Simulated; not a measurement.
Input (CCSD(T)/aug-cc-pVDZ):

Input:
```yaml
crystal:
  periodic: [false, false, false]
  atoms:
    - {symbol: N, position_ang: [0.00007313, -0.00010792, -0.00010507]}
    - {symbol: H, position_ang: [-1.03586074, -0.03574813, -0.12961841]}
    - {symbol: H, position_ang: [0.34283562, 0.96634077, -0.19933786]}
    - {symbol: H, position_ang: [0.23698021, -0.25757015, 0.98416682]}
    - {symbol: H, position_ang: [0.45631917, -0.67342724, -0.65560459]}
    - {symbol: N, position_ang: [0.96858069, 2.73109356, -0.56293581]}
    - {symbol: H, position_ang: [0.71457047, 3.04712045, -1.49429092]}
    - {symbol: H, position_ang: [0.59163792, 3.41594828, 0.08568238]}
    - {symbol: H, position_ang: [1.97993916, 2.80277212, -0.50098317]}
    - {symbol: N, position_ang: [-2.92743349, -0.10064377, -0.36595258]}
    - {symbol: H, position_ang: [-3.41279127, 0.57692670, 0.21468800]}
    - {symbol: H, position_ang: [-3.20382648, 0.09173662, -1.32429417]}
    - {symbol: H, position_ang: [-3.31531165, -1.00982839, -0.13196456]}
    - {symbol: N, position_ang: [0.66940948, -0.72751359, 2.78146225]}
    - {symbol: H, position_ang: [1.66480273, -0.65605171, 2.97094049]}
    - {symbol: H, position_ang: [0.20427179, -0.13093043, 3.45936553]}
    - {symbol: H, position_ang: [0.40175688, -1.68122411, 3.00645168]}
    - {symbol: N, position_ang: [1.28938703, -1.90285312, -1.85249299]}
    - {symbol: H, position_ang: [2.28009288, -2.01835318, -1.66018311]}
    - {symbol: H, position_ang: [0.87711562, -2.82989833, -1.80308754]}
    - {symbol: H, position_ang: [1.21734980, -1.60763933, -2.82176121]}
basis:
  gaussian:
    orbitals: aug-cc-pVDZ
total_charge: 1
magnetization: {spin_polarized: false}
correlation: {method: ccsd_t, electrons: outside_noble_gas}
output: {forces: true}
```

End of the output:

```
mean field evaluation 2: about -7647.6865 eV, gradient 7.7e1 eV
mean field evaluation 4: about -7659.1984 eV, gradient 4.1e0 eV
mean field evaluation 8: about -7659.2628 eV, gradient 3.7e-4 eV
mean field evaluation 16: about -7659.1028 eV, gradient 3.1e-1 eV
mean field -7659.26280836 eV, -281.4727165724 hartree, gradient 1.9e-6 eV, S^2 0.000000; 0 other end points of the search recorded, 0 dependent functions left out
5 core orbitals not correlated
reference -7659.26280836 eV, -281.4727165724 hartree; 20, 20 occupied and 234, 234 virtual orbitals, 2478 factors
densities: 17.08 GiB planned
second order -27.47929160 eV of doubles, -0.00000000 eV of singles
coupled cluster: 15.96 GiB planned
cycle   1  -28.75988612 eV  change    -1.3e0 eV  update   9.5e-2
cycle   2  -29.38538491 eV  change   -6.3e-1 eV  update   2.8e-2
cycle   3  -29.49953596 eV  change   -1.1e-1 eV  update   1.1e-2
cycle   4  -29.49682921 eV  change    2.7e-3 eV  update   2.5e-3
cycle   5  -29.49748552 eV  change   -6.6e-4 eV  update   8.8e-4
cycle   6  -29.49764297 eV  change   -1.6e-4 eV  update   2.3e-4
cycle   7  -29.49752235 eV  change    1.2e-4 eV  update   8.3e-5
cycle   8  -29.49748539 eV  change    3.7e-5 eV  update   2.5e-5
cycle   9  -29.49747226 eV  change    1.3e-5 eV  update   8.9e-6
perturbative correction -0.79573437 eV, -0.0292426986 hartree
the calculation of the forces begins
1.25 GiB of device memory are held for the factors and their scratch space
Total energy: -7689.55601499 eV, -282.5859713825 hartree
Atom 0 at     0.000073    -0.000108    -0.000105 Å, force     0.000070    -0.000105    -0.000101 eV/Å
Atom 1 at    -1.035861    -0.035748    -0.129618 Å, force    -0.016450    -0.000541    -0.002053 eV/Å
Atom 2 at     0.342836     0.966341    -0.199338 Å, force     0.005442     0.015351    -0.003139 eV/Å
Atom 3 at     0.236980    -0.257570     0.984167 Å, force     0.003739    -0.004081     0.015635 eV/Å
Atom 4 at     0.456319    -0.673427    -0.655605 Å, force     0.007232    -0.010673    -0.010391 eV/Å
Atom 5 at     0.968581     2.731094    -0.562936 Å, force    -0.164149    -0.462980     0.095205 eV/Å
Atom 6 at     0.714570     3.047120    -1.494291 Å, force    -0.050627     0.161097    -0.287896 eV/Å
Atom 7 at     0.591638     3.415948     0.085682 Å, force    -0.086666     0.269480     0.176786 eV/Å
Atom 8 at     1.979939     2.802772    -0.500983 Å, force     0.321565     0.089082     0.004193 eV/Å
Atom 9 at    -2.927433    -0.100644    -0.365953 Å, force     0.496221     0.016845     0.061972 eV/Å
Atom 10 at    -3.412791     0.576927     0.214688 Å, force    -0.215704     0.196827     0.161599 eV/Å
Atom 11 at    -3.203826     0.091737    -1.324294 Å, force    -0.154180     0.054064    -0.290969 eV/Å
Atom 12 at    -3.315312    -1.009828    -0.131965 Å, force    -0.187099    -0.269852     0.059779 eV/Å
Atom 13 at     0.669409    -0.727514     2.781462 Å, force    -0.113271     0.123233    -0.471532 eV/Å
Atom 14 at     1.664803    -0.656052     2.970940 Å, force     0.309409     0.002966     0.125128 eV/Å
Atom 15 at     0.204272    -0.130930     3.459366 Å, force    -0.120180     0.157285     0.268704 eV/Å
Atom 16 at     0.401757    -1.681224     3.006452 Å, force    -0.062041    -0.298610     0.135425 eV/Å
Atom 17 at     1.289387    -1.902853    -1.852493 Å, force    -0.218473     0.322418     0.313885 eV/Å
Atom 18 at     2.280093    -2.018353    -1.660183 Å, force     0.323535    -0.081262     0.010490 eV/Å
Atom 19 at     0.877116    -2.829898    -1.803088 Å, force    -0.089203    -0.320061    -0.031496 eV/Å
Atom 20 at     1.217350    -1.607639    -2.821761 Å, force     0.010830     0.039518    -0.331225 eV/Å
Dipole moment:    -0.000042     0.000062     0.000061 e Å
```

It need not be the lowest isomer of its formula.
